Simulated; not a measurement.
Relaxation of SbHF (start shape: bent 90). Method: PBE-D3(BJ)/def2-TZVP with def2 ECPs, unrestricted as run.

Input:
```yaml
crystal:
  periodic: [false, false, false]
  atoms:
    - { symbol: Sb, position_ang: [0.0609, 0.0, -0.8579] }
    - { symbol: H, position_ang: [1.2564, 0.0, 0.3375] }
    - { symbol: F, position_ang: [-1.3174, 0.0, 0.5204] }
basis:
  gaussian: { orbitals: def2-TZVP }
hamiltonian:
  xc: pbe
  dispersion: d3bj
magnetization:
  spin_polarized: true
  initial_magnetization: 1
relax:
  f_tol: 0.004
  max_steps: 150
  escape_saddle: false
```

Output:

```
[...]
integrals: 0.02 GiB planned
583 factors; their error is unknown
mean field: 0.21 GiB planned
mean field evaluation 1: about -9266.5557 eV, gradient 2.9e1 eV
mean field evaluation 2: about -9218.7299 eV, gradient 1.1e2 eV
mean field evaluation 4: about -9269.1364 eV, gradient 6.2e0 eV
mean field evaluation 8: about -9269.3022 eV, gradient 1.5e-1 eV
mean field evaluation 16: about -9269.3023 eV, gradient 2.0e-5 eV
mean field -9269.30230877 eV, -340.6405768886 hartree, gradient 2.0e-5 eV, S^2 0.752648; 0 other end points of the search recorded, 0 dependent functions left out
the calculation of the forces begins
reference -9269.30234397 eV, -340.6405781822 hartree; 17, 16 occupied and 70, 71 virtual orbitals, 583 factors
relax step   1: F+E_penalty+E_count = -9269.33276096 eV  Δ(F+E_penalty+E_count) = +0.000e0 eV  max|allowed force component| = 5.613e-1 eV/Å  Δτ_max = 0.0000 Å  (31 SCF iters, accepted)
these checks for a lower state are left out or cut short: starts, cluster_reference, orbital_swaps, neighbouring_geometries, increment
integrals: 0.02 GiB planned
583 factors; their error is unknown
mean field: 0.21 GiB planned
mean field -9269.31630007 eV, -340.6410910592 hartree, gradient 7.3e-6 eV, S^2 0.752720; 0 other end points of the search recorded, 0 dependent functions left out
the calculation of the forces begins
reference -9269.31633523 eV, -340.6410923515 hartree; 17, 16 occupied and 70, 71 virtual orbitals, 583 factors
relax step   2: F+E_penalty+E_count = -9269.34651126 eV  Δ(F+E_penalty+E_count) = -1.375e-2 eV  max|allowed force component| = 2.584e-1 eV/Å  Δτ_max = 0.1103 Å  (34 SCF iters, accepted)
these checks for a lower state are left out or cut short: starts, cluster_reference, orbital_swaps, neighbouring_geometries, increment
integrals: 0.02 GiB planned
583 factors; their error is unknown
mean field: 0.21 GiB planned
mean field evaluation 32: about -9269.3246 eV, gradient 7.5e-6 eV
mean field -9269.32464042 eV, -340.6413975617 hartree, gradient 7.5e-6 eV, S^2 0.752699; 0 other end points of the search recorded, 0 dependent functions left out
the calculation of the forces begins
reference -9269.32467563 eV, -340.6413988555 hartree; 17, 16 occupied and 70, 71 virtual orbitals, 583 factors
relax step   3: F+E_penalty+E_count = -9269.35496656 eV  Δ(F+E_penalty+E_count) = -8.455e-3 eV  max|allowed force component| = 3.243e-2 eV/Å  Δτ_max = 0.0489 Å  (33 SCF iters, accepted)
these checks for a lower state are left out or cut short: starts, cluster_reference, orbital_swaps, neighbouring_geometries, increment
integrals: 0.02 GiB planned
583 factors; their error is unknown
mean field: 0.21 GiB planned
mean field -9269.32468549 eV, -340.6413992177 hartree, gradient 1.1e-5 eV, S^2 0.752698; 0 other end points of the search recorded, 0 dependent functions left out
the calculation of the forces begins
reference -9269.32472070 eV, -340.6414005117 hartree; 17, 16 occupied and 70, 71 virtual orbitals, 583 factors
relax step   4: F+E_penalty+E_count = -9269.35500814 eV  Δ(F+E_penalty+E_count) = -4.158e-5 eV  max|allowed force component| = 7.784e-3 eV/Å  Δτ_max = 0.0019 Å  (25 SCF iters, accepted)
these checks for a lower state are left out or cut short: starts, cluster_reference, orbital_swaps, neighbouring_geometries, increment
integrals: 0.02 GiB planned
583 factors; their error is unknown
mean field: 0.21 GiB planned
mean field -9269.32468741 eV, -340.6413992885 hartree, gradient 3.7e-5 eV, S^2 0.752698; 0 other end points of the search recorded, 0 dependent functions left out
the calculation of the forces begins
reference -9269.32472263 eV, -340.6414005825 hartree; 17, 16 occupied and 70, 71 virtual orbitals, 583 factors
relax step   5: F+E_penalty+E_count = -9269.35501060 eV  Δ(F+E_penalty+E_count) = -2.461e-6 eV  max|allowed force component| = 2.236e-4 eV/Å  Δτ_max = 0.0003 Å  (22 SCF iters, accepted)
integrals: 0.02 GiB planned
583 factors; their error is unknown
mean field: 0.21 GiB planned
mean field evaluation 64: about -9269.3247 eV, gradient 2.1e-5 eV
mean field -9269.32468741 eV, -340.6413992885 hartree, gradient 3.7e-5 eV, S^2 0.752698; 1 other end points of the search recorded, 0 dependent functions left out
the calculation of the forces begins
reference -9269.32472263 eV, -340.6414005825 hartree; 17, 16 occupied and 70, 71 virtual orbitals, 583 factors
Total energy: -9269.35504581 eV, -340.6425149390 hartree
Atom 0 at     0.041724     0.000000    -0.843948 Å, force    -0.000224     0.000000     0.000027 eV/Å
Atom 1 at     1.319992    -0.000000     0.335770 Å, force     0.000033    -0.000000     0.000096 eV/Å
Atom 2 at    -1.361816    -0.000000     0.508178 Å, force     0.000191    -0.000000    -0.000123 eV/Å
Dipole moment:     0.325314     0.000000    -0.382230 e Å
```

Vibrations at the relaxed geometry, end of the output:

```
the calculation of the forces begins
reference -9269.32470724 eV, -340.6414000171 hartree; 17, 16 occupied and 70, 71 virtual orbitals, 583 factors
these checks for a lower state are left out or cut short: stability, starts, cluster_reference, orbital_swaps, neighbouring_geometries, increment
integrals: 0.02 GiB planned
583 factors; their error is unknown
mean field: 0.21 GiB planned
mean field -9269.32467085 eV, -340.6413986799 hartree, gradient 7.1e-7 eV, S^2 0.752698; 0 other end points of the search recorded, 0 dependent functions left out
the calculation of the forces begins
reference -9269.32470606 eV, -340.6413999739 hartree; 17, 16 occupied and 70, 71 virtual orbitals, 583 factors
Total energy: -9269.35504552 eV, -340.6425149282 hartree
Atom 0 at     0.041723     0.000000    -0.843948 Å, force    -0.000213     0.000000     0.000020 eV/Å
Atom 1 at     1.319992     0.000000     0.335770 Å, force     0.000034    -0.000000     0.000094 eV/Å
Atom 2 at    -1.361816     0.000000     0.508178 Å, force     0.000179    -0.000000    -0.000115 eV/Å
Dipole moment:     0.325314    -0.000000    -0.382231 e Å
Vibrations: 576.25 630.29 1841.73 cm⁻¹, zero-point energy 0.188968 eV
```

Outcome: the intended bonds are there, in a shape that is bent, 93°; minimum. Spin–orbit coupling is left out, which matters for heavy atoms. <S²> = 0.75. Bonds are judged by distance (1.2 times the sum of covalent radii, 1.32 for bridging hydrogen, 1.5 where pieces are held stiffly; atoms across a flat four-ring of two O, N, S or halogen bridges, and doubly bridged s-block atoms, are not joined).
